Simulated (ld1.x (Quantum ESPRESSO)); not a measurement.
# chromium: PAW pseudisation with PBE, scalar-relativistic reference atom.

The input file (ld1.x (Quantum ESPRESSO) 7.5):

```
&input
   title='Cr', zed=24., rel=1, dft='PBE', iswitch=3,
   config='[Ar] 3d5 4s0 4p0',
   nld=3, rlderiv=3.15, eminld=-6.0, emaxld=5.0, deld=0.02
 /
 &inputp
   pseudotype=3, lpaw=.true., tm=.true., lloc=-2, rcloc=2.90,
   nlcc=.true., new_core_ps=.true., rcore=1.05,
   which_augfun='BESSEL', rmatch_augfun=1.35,
   file_pseudopw='Cr.UPF', file_wfcaegen='ae.wfc', file_wfcncgen='nc.wfc', file_beta='beta', file_chi='chi', file_wfcusgen='us.wfc'
 /
6
4S  1  0   0.00   0.00  2.20  2.90  0.0
4S  1  0   0.00   2.35  2.20  2.90  0.0
3P  2  1   6.00   0.00  2.00  2.20  0.0
4P  3  1   0.00   0.00  2.00  2.20  0.0
3D  3  2   5.00   0.00  1.25  1.60  0.0
3D  3  2   0.00   1.05  1.25  1.60  0.0
 &test
   configts(1)='3p6 3d5 4s0 4p0'
 /
```

Command:

```bash
ld1.x < Cr.in > Cr.out
```

The program printed (shortened: banner, matrices, multipoles, cross overlaps and the repeated all-electron block are left out):

```
Program LD1 v.7.5
     --------------------------- All-electron run ----------------------------

     Cr
     scalar relativistic calculation

     atomic number is 24.00
     dft =PBE   lsd =0 sic =0 latt =0  beta=0.20 tr2=1.0E-14
     Exchange-correlation= PBE
                           (   1   4   3   4   0   0   0)
     mesh =1183 r(mesh) =  99.18097 a.u. xmin = -7.00 dx = 0.01250
     1 Ry =  13.60569312 eV, c = 137.03599908

     n l     nl                  e(Ry)          e(Ha)          e(eV)
     1 0     1S 1( 2.00)      -432.7609      -216.3804     -5888.0114
     2 0     2S 1( 2.00)       -49.5326       -24.7663      -673.9257
     2 1     2P 1( 6.00)       -41.7106       -20.8553      -567.5014
     3 0     3S 1( 2.00)        -5.9522        -2.9761       -80.9838
     3 1     3P 1( 6.00)        -3.8568        -1.9284       -52.4750
     3 2     3D 1( 5.00)        -0.7258        -0.3629        -9.8746
     4 0     4S 1( 0.00)        -0.7315        -0.3657        -9.9521
     4 1     4P 1( 0.00)        -0.4410        -0.2205        -6.0007

     final scf error:  7.4E-15 reached in  25 iterations

     Etot =   -2100.551196 Ry,   -1050.275598 Ha,  -28579.454958 eV

     Ekin =    2121.832365 Ry,    1060.916183 Ha,   28869.000022 eV
     Encl =   -5001.175200 Ry,   -2500.587600 Ha,  -68044.455025 eV
     Eh   =     875.774745 Ry,     437.887373 Ha,   11915.522427 eV
     Exc  =     -96.983106 Ry,     -48.491553 Ha,   -1319.522381 eV

     normalization and overlap integrals

     s(1S/1S) =  1.000000  <r> =   0.0636  <r2> =    0.0054  r(max) =   0.0417
     s(2S/2S) =  1.000000  <r> =   0.2931  <r2> =    0.1015  r(max) =   0.2428
     s(2P/2P) =  1.000000  <r> =   0.2598  <r2> =    0.0831  r(max) =   0.1988
     s(3S/3S) =  1.000000  <r> =   0.9033  <r2> =    0.9430  r(max) =   0.7764
     s(3P/3P) =  1.000000  <r> =   0.9680  <r2> =    1.1079  r(max) =   0.7961
     s(3D/3D) =  1.000000  <r> =   1.4164  <r2> =    2.7368  r(max) =   0.8474
     s(4S/4S) =  1.000000  <r> =   3.0719  <r2> =   10.8058  r(max) =   2.5778
     s(4P/4P) =  1.000000  <r> =   3.9314  <r2> =   17.7867  r(max) =   3.2689

     ------------------------ End of All-electron run ------------------------

     --------------------- Generating PAW atomic setup --------------------

      Generating local potential from pseudized AE potential:
      Matching radius rcloc =   2.9000
      Enforcing V''(0)=0 (lloc=-2)

      Local pseudo, rcloc= 2.921 Estimated cut-off energy=     3.57 Ry

      Computing core charge for nlcc:

       r > 1.06 : true rho core
      Core charge pseudized with two Bessel functions
      Integrated core pseudo-charge :   2.82
      Wfc-us  4S rcutus= 2.921  Estimated cut-off energy=     5.42 Ry
      Wfc-us  4S rcutus= 2.921  Estimated cut-off energy=    12.85 Ry
      Wfc-us  3P rcutus= 2.219  Estimated cut-off energy=    17.97 Ry
      Wfc-us  4P rcutus= 2.219  Estimated cut-off energy=    14.01 Ry
      Wfc-us  3D rcutus= 1.603  Estimated cut-off energy=    44.61 Ry
      Wfc-us  3D rcutus= 1.603  Estimated cut-off energy=    72.57 Ry

     Required augmentation: BESSEL   radius:    1.350000
     Suggested rho cutoff for augmentation:  53.47 Ry

     Estimated PAW energy = -197.298004 Ryd

     ------------------- End of pseudopotential generation -------------------

     Computing logarithmic derivative in   3.16837

       Warning: n=3, l=1 expected 1 nodes, found 0
       Setting wfc to zero for this iteration
       (This warning will only be printed once per wavefunction)

       Zero norm: self consistency problem; state:  4 (l=  1, j=0.0)
     Computing logarithmic derivative in   3.16837
     Computing the partial wave expansion
     R is outside the sphere for l=    0 j= 0.00
     R is outside the sphere for l=    0 j= 0.00
     R is outside the sphere for l=    1 j= 0.00
     R is outside the sphere for l=    1 j= 0.00
     R is outside the sphere for l=    2 j= 0.00
     R is outside the sphere for l=    2 j= 0.00

     ---------------------- Testing the pseudopotential ----------------------

     Cr
     scalar relativistic calculation

     atomic number is 24.00   valence charge is 12.00
     dft = SLA  PW   PBX  PBC   lsd =0 sic =0 latt =0  beta=0.20 tr2=1.0E-14
     mesh =1183 r(mesh) =  99.18097 xmin = -7.00 dx = 0.01250

     n l     nl             e AE (Ry)        e PS (Ry)    De AE-PS (Ry)
     2 1     3P   1( 6.00)       -3.85684       -3.85684        0.00000
     3 2     3D   1( 5.00)       -0.72577       -0.72577        0.00000
     1 0     4S   1( 0.00)       -0.73147       -0.73147        0.00000
     3 1     4P   1( 0.00)       -0.44104       -0.44104        0.00000

     eps = 6.8E-17  iter =  4

     Etot =   -2100.551196 Ry,   -1050.275598 Ha,  -28579.454958 eV
     Etotps =  -197.298004 Ry,     -98.649002 Ha,   -2684.376101 eV

     Ekin =     156.700244 Ry,      78.350122 Ha,    2132.015429 eV
     Encl =    -354.140832 Ry,    -177.070416 Ha,   -4818.331485 eV
     Ehrt =      97.125689 Ry,      48.562845 Ha,    1321.462324 eV
     Ecxc =     -96.983105 Ry,     -48.491553 Ha,   -1319.522369 eV
     (Ecc =      -3.658259 Ry,      -1.829130 Ha,     -49.773154 eV)

     ---------------------- End of pseudopotential test ----------------------
```

Generation and configuration tests took about 2.4 s on one core of a shared server CPU.

Transferability test of the new file with ld1.x, input:

```
&input
   title='Cr', zed=24., rel=1, dft='PBE', iswitch=2,
   config='[Ar] 3d5 4s0 4p0'
 /
 &test
   file_pseudo='Cr.UPF', nconf=8,
   configts(1)='3p6 3d5 4s0 4p0',
   configts(2)='3p6 3d5 4s1 4p0',
   configts(3)='3p6 3d4 4s0 4p0',
   configts(4)='3p6 3d3 4s0 4p0',
   configts(5)='3p5 3d5 4s1 4p0',
   configts(6)='3p6 3d5.5 4s0.5 4p0',
   configts(7)='3p6 3d2 4s0 4p0',
   configts(8)='3p6 3d4 4s1 4p1'
 /
```

```bash
ld1.x < Cr.test.in > Cr.test.out
```

Pseudopotential blocks of its output, shortened (energy terms left out; the distinct warnings before each block abridged to one line each):

```
     Warning: n=3, l=1 expected 1 nodes, found 0
     ---------------------- Testing the pseudopotential ----------------------

     n l     nl             e AE (Ry)        e PS (Ry)    De AE-PS (Ry)
     2 1     3P   1( 6.00)       -3.85684       -3.85684        0.00000
     3 2     3D   1( 5.00)       -0.72577       -0.72577        0.00000
     1 0     4S   1( 0.00)       -0.73147       -0.73147        0.00000
     3 1     4P   1( 0.00)       -0.44104       -0.44104        0.00000

     eps = 7.8E-17  iter =  4

     Etot =   -2100.551196 Ry,   -1050.275598 Ha,  -28579.454958 eV
     Etotps =  -197.298004 Ry,     -98.649002 Ha,   -2684.376101 eV

     ---------------------- End of pseudopotential test ----------------------

          Warning: n=2, l=1 expected 0 nodes, found 1
     ---------------------- Testing the pseudopotential ----------------------

     n l     nl             e AE (Ry)        e PS (Ry)    De AE-PS (Ry)
     2 1     3P   1( 6.00)       -3.33999       -3.34091        0.00092
     3 2     3D   1( 5.00)       -0.21409       -0.21443        0.00034
     1 0     4S   1( 1.00)       -0.29450       -0.29421       -0.00029
     3 1     4P   1( 0.00)       -0.07265       -0.07235       -0.00030

     eps = 7.2E-15  iter = 12

     Etot =   -2101.058399 Ry,   -1050.529200 Ha,  -28586.355814 eV
     Etotps =  -197.805108 Ry,     -98.902554 Ha,   -2691.275601 eV
     dEtot_ae =      -0.507204 Ry
     dEtot_ps =      -0.507104 Ry,   Delta E=      -0.000100 Ry

     ---------------------- End of pseudopotential test ----------------------
```

The test run then stopped with an error in new_paw_hamiltonian: “negative rho”.
